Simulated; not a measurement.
Input (CCSDT(Q)/def2-SVP):

Input:
```yaml
crystal:
  periodic: [false, false, false]
  atoms:
    - {symbol: Te, position_ang: [0.00000000, 0.00000000, 0.00000000]}
basis:
  gaussian:
    orbitals: def2-SVP
magnetization: {spin_polarized: true, initial_magnetization: 2}
correlation: {method: ccsdt_q, electrons: outside_noble_gas}
scf: {lower_state_search: full}
```

Output:

```
Functional definition: HF
integrals: 0.01 GiB planned
212 factors; integrals over basis functions are off by at most 2.5e-8 eV
mean field: 0.05 GiB planned
mean field evaluation 1: about -7265.2118 eV, gradient 3.5e0 eV
mean field evaluation 2: about -7265.2129 eV, gradient 3.5e0 eV
mean field evaluation 4: about -7265.3521 eV, gradient 2.9e-1 eV
mean field evaluation 8: about -7265.3534 eV, gradient 7.4e-7 eV
mean field evaluation 16: about -7265.3532 eV, gradient 9.2e-2 eV
mean field evaluation 32: about -7265.3534 eV, gradient 7.9e-6 eV
mean field evaluation 64: about -7265.3495 eV, gradient 3.2e-1 eV
mean field evaluation 96: about -7265.3521 eV, gradient 3.0e-1 eV
mean field -7265.35339432 eV, -266.9968126079 hartree, gradient 2.0e-6 eV, S^2 2.007358; 6 other end points of the search recorded, 0 dependent functions left out
9 core orbitals not correlated
reference -7265.35339432 eV, -266.9968126079 hartree; 4, 2 occupied and 13, 15 virtual orbitals, 212 factors
second order -1.62783813 eV of doubles, -0.00000000 eV of singles
coupled cluster: 0.06 GiB planned
cycle   1  -1.91535294 eV  change   -2.9e-1 eV  update   4.1e-2
cycle   2  -2.02099040 eV  change   -1.1e-1 eV  update   1.4e-2
cycle   3  -2.02938531 eV  change   -8.4e-3 eV  update   3.0e-3
cycle   4  -2.02944971 eV  change   -6.4e-5 eV  update   6.4e-4
cycle   5  -2.02947581 eV  change   -2.6e-5 eV  update   1.8e-4
cycle   6  -2.02952799 eV  change   -5.2e-5 eV  update   4.8e-5
cycle   7  -2.02951926 eV  change    8.7e-6 eV  update   1.3e-5
cycle   8  -2.02951611 eV  change    3.1e-6 eV  update   3.3e-6
cycle   9  -2.02951625 eV  change   -1.4e-7 eV  update   7.4e-7
perturbative correction -0.00227988 eV, -0.0000837841 hartree
Total energy: -7267.38519045 eV, -267.0714797385 hartree
```
